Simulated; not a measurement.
Rf2+, 102 electrons, occupied as [Rn] 5f14 6d2 (not the ground configuration). All-electron calculation, scalar-relativistic Kohn-Sham, PBE, spin-unpolarised, spherical densities, finite nucleus; Fermi nuclear charge, rms radius 5.95 fm (estimated from 0.836 A^(1/3) + 0.57 fm). Program: a radial shooting solver on a logarithmic mesh with Libxc functionals.

Radial electron density D(r) = 4 pi r^2 rho(r):

r (bohr),D(r) (e/bohr)
0.001214,53.59
0.001658,73.40
0.002247,96.32
0.00307,121.4
0.004161,143.0
0.005684,156.2
0.007703,155.5
0.01052,143.2
0.01426,135.2
0.01949,152.0
0.02641,191.3
0.03608,212.4
0.04889,186.0
0.0668,170.1
0.09053,204.1
0.1237,187.2
0.1676,138.0
0.229,157.8
0.3103,121.2
0.4206,62.64
0.5746,59.59
0.7787,43.21
1.064,23.74
1.442,12.23
1.97,4.383
2.67,1.182
3.647,0.2705
4.943,0.04273
6.753,0.002406

D(r) has 5 maxima, at r = 0.00651, 0.0352, 0.100, 0.240, 0.552 bohr, and minima at 0.0140, 0.0622, 0.173, 0.474 bohr, inside which lie 1.80, 10.64, 30.24, 63.03 electrons.

The calculation behind this took 0.24 s on one thread (processor not recorded).
